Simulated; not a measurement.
Reaction (isomerisation): `OC1=C([SiH2]Cl)C1` → `C=C1C[Si]1(O)Cl`

Program: an electronic-structure code. Geometries: PBE0-D4/def2-TZVP. ΔE: electronic, gas phase. CBS: MP2 limit from def2 TZ/QZ plus the TZ coupled-cluster correction, frozen cores. DFT in def2-TZVPP. B3LYP here is the variant with VWN-RPA as its local correlation; programs differ in this. Each species was taken in one conformer, which may not be the lowest.

| level | ΔE (kcal/mol) |
| --- | --- |
| B3LYP-D4 | -43.3 |
| B2PLYP | -43.5 |
| PBE | -40.3 |
| HF/def2-TZVPP | -41.6 |
| MP2/def2-TZVPP | -44.4 |
| CCSD/def2-TZVPP | -44.5 |
| CCSD(T)/def2-TZVPP | -44.6 |
| MP2/def2-QZVPP | -44.9 |

What does CCSD(T)/CBS give? (Best estimate.)

The program gave: -45.4 kcal/mol. The listed levels differ from it by 2.1, 1.9, 5.1, 3.8, 1.0, 0.9, 0.8, 0.5 kcal/mol.

Largest T1 diagnostic among the species: 0.011.

The D4 term adds −0.9 kcal/mol with B3LYP and −0.5 kcal/mol with PBE0; it sums over pairs of atoms, weighted by their polarisabilities, and B3LYP, whose exchange is more repulsive, gets the larger term. From PBE to PBE0 (25 % exact exchange), in def2-TZVPP and without D4, ΔE moves by −0.8 kcal/mol. In def2-TZVPP, CCSD(T) changes the Hartree–Fock value by −2.9 kcal/mol (the triples alone add −0.0 kcal/mol) and MP2 changes it by −2.8 kcal/mol.

CCSD(T)/CBS has its own doubt, a few kJ/mol and more with outer-core shells, so smaller differences from it don't rank the levels.

Wall times of runs on species here (11 atoms): PBE0-D4/def2-TZVPP single point (2 runs), 2.2 to 4.1 s each; MP2/def2-QZVPP single point (2 runs), 16 to 34 s each; PBE0-D4/def2-TZVP relaxation (2 runs), 32 to 90 s each; CCSD(T)/def2-TZVPP single point (2 runs), 60 s to 4.6 min each. They ran on 4 threads of Arm Neoverse V1 or Intel Xeon 6975P-C. The hosts were shared, so the times are rough. The program was a development build.
